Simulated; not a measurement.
The numbers below are computed, except where a source is named.
The technetium ion Tc+, configuration [Kr] 4d4.75 5s1.25 (fractional occupations, a model configuration).

Level of theory: scalar-relativistic Kohn-Sham, PBE, spin-polarised, spherical densities, point nucleus; open shells are filled with parallel spins first (spin-orbit coupling, left out, can overturn this in heavy ions) (a radial shooting solver on a logarithmic mesh with Libxc functionals).

Energy parts (eV):
part                       energy
total                 -116612.686
kinetic                120413.787
electron-nucleus      -280700.323
Hartree                 47161.692
exchange-correlation    -3487.842

Orbitals (lengths in bohr, moments of r in powers of bohr):
| orbital | occ. | eigenvalue (eV) | <r^4> |
|---|---|---|---|
| 1s up | 1 | -20876.77 | 6.519e-06 |
| 1s down | 1 | -20876.77 | 6.519e-06 |
| 2s up | 1 | -2985.718 | 0.001197 |
| 2s down | 1 | -2985.101 | 0.001197 |
| 2p up | 3 | -2672.930 | 0.0008579 |
| 2p down | 3 | -2672.467 | 0.0008576 |
| 3s up | 1 | -526.8385 | 0.06036 |
| 3s down | 1 | -526.5089 | 0.06026 |
| 3p up | 3 | -424.2049 | 0.06620 |
| 3p down | 3 | -423.8318 | 0.06601 |
| 3d up | 5 | -258.2062 | 0.07040 |
| 3d down | 5 | -257.6295 | 0.06995 |
| 4s up | 1 | -82.8748 | 2.442 |
| 4s down | 1 | -79.6979 | 2.388 |
| 4p up | 3 | -54.9264 | 3.927 |
| 4p down | 3 | -51.4762 | 3.870 |
| 4d up | 4.75 | -16.0122 | 19.98 |
| 4d down | 0 | -12.4222 | 24.82 |
| 5s up | 1 | -12.4206 | 146.6 |
| 5s down | 0.25 | -10.2180 | 191.7 |

The highest occupied level is 5s down at -10.218 eV. The configuration is held as typed, so some empty levels lie below it. Spin moment in Bohr magnetons: 5.5.

Run time: the run behind this took 0.27 s of wall time on one thread (processor not recorded).
